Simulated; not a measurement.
Species: the xenon ion Xe+. Configuration: [Kr] 4d10 5s2 5p4 5d1 (not the ground configuration). Calculated with a radial shooting solver on a logarithmic mesh with Libxc functionals: scalar-relativistic Kohn-Sham, TASK exchange with Perdew-Wang LDA correlation, spin-polarised, spherical densities, finite nucleus; open shells are filled with parallel spins first (spin-orbit coupling, left out, can overturn this in heavy ions); meta-GGA in the generalised Kohn-Sham scheme; Fermi nuclear charge, rms radius 4.7859 fm.

Local quantities along the radius. ELF = 1/(1 + alpha^2) is the electron localisation function; alpha = (tau - tau_W)/tau_unif compares the Pauli kinetic energy density with that of the uniform gas (summed over spins); r v_xc is r times the local exchange-correlation potential of spin up (hartree bohr, multiplicative part alone); -r V(r) is the screened charge that the Kohn-Sham potential of spin up presents (atomic units). tau is taken from the large components.

r (bohr),ELF,alpha,r v_xc,-r V(r)
0.001963,0.999,0.02493,-0.2323,53.58
0.002661,0.999,0.02710,-0.2568,53.38
0.003577,0.999,0.03080,-0.2887,53.11
0.004848,0.999,0.03731,-0.3279,52.74
0.006518,0.998,0.04842,-0.3684,52.26
0.008763,0.995,0.06898,-0.4054,51.62
0.01188,0.988,0.1122,-0.4431,50.77
0.01597,0.959,0.2079,-0.5428,49.77
0.02147,0.837,0.4417,-0.7463,48.61
0.02909,0.513,0.9738,-0.6620,46.80
0.03912,0.320,1.457,-0.6869,44.74
0.05259,0.461,1.082,-0.8720,42.37
0.07127,0.714,0.6326,-1.019,39.39
0.09583,0.714,0.6329,-1.165,36.07
0.1299,0.408,1.205,-1.083,32.06
0.1746,0.388,1.257,-1.240,28.01
0.2348,0.708,0.6420,-1.457,23.80
0.3182,0.703,0.6493,-1.569,19.64
0.4277,0.220,1.882,-1.013,15.33
0.5751,0.500,0.9991,-1.453,12.08
0.7794,0.766,0.5529,-1.617,8.844
1.048,0.503,0.9930,-1.407,6.268
1.409,0.270,1.646,-1.252,4.509
1.909,0.647,0.7384,-1.335,3.418
2.567,0.661,0.7159,-1.406,2.812
3.479,0.256,1.706,-0.6695,1.786
4.678,0.038,5.005,-0.1902,1.219
6.289,0.009,10.44,-0.09553,1.101
8.523,0.001,28.96,-0.1347,1.135
11.46,0.000,143.3,-0.1051,1.105

On this mesh the ELF has minima near r = 0.039, 0.15, 0.43, 1.4 bohr, which separate the shells, and maxima near 0.0011 (1.00), 0.082 (0.75), 0.27 (0.76), 0.78 (0.77), 2.2 (0.72).

Timing: the run behind this needed 0.34 s of wall time on one thread of Arm Neoverse N1. The host was shared with other jobs, which can slow a run.
